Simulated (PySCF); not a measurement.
A GIAO shielding run with PySCF (density fitting, scalar relativity only through the core potential, gas phase) on `[Cl][Zr+]1234([Cl])([Cl])<-[cH]5[cH]->1[cH]->2[cH-]->3[cH]->45`, C₅H₅Cl₃Zr:

```
$ OMP_NUM_THREADS=1 python probes_run.py task.json out

{"job": {"kind": "nmr", "xc": "PBE0", "basis": {"default": "pcSseg-1", "Zr": "def2-TZVP"}}, "charge": 0, "multiplicity": 1}
Zr     0.075953    -0.000193    -1.349592
C     -1.247503    -0.090522     0.752351
C     -0.502009     1.113557     0.808269
C      0.869240     0.773918     0.884128
C      0.971956    -0.641137     0.891166
C     -0.335285    -1.174643     0.813772
H     -2.330907    -0.171244     0.661702
H     -0.910991     2.121811     0.767015
H      1.704299     1.473977     0.912431
H      1.898482    -1.213049     0.927783
H     -0.597061    -2.231203     0.780764
Cl     2.299833    -0.003115    -2.120628
Cl    -0.958890     1.865395    -2.344260
Cl    -0.956557    -1.867382    -2.341683
```

Hardware: 1 thread of an Arm Neoverse V2, shared host. The job also computes population analyses, field gradients, ring-centre shieldings.

Q: How large is the calculation?

A: 98 electrons, 222 basis functions and 1267 auxiliary functions.

Q: How long does it take, and how much memory does it need?

A: 49 s of wall time, with 13 SCF cycles and 5 response iterations; peak memory 1.3 GiB. Times on a shared host scatter by some tens of per cent.

Q: And these other runs on the same molecule and hardware: GIAO shielding at B3LYP/pcSseg-1 (def2-TZVP on Zr)?

A: B3LYP/pcSseg-1 (def2-TZVP on Zr): 222 functions, 37 s.
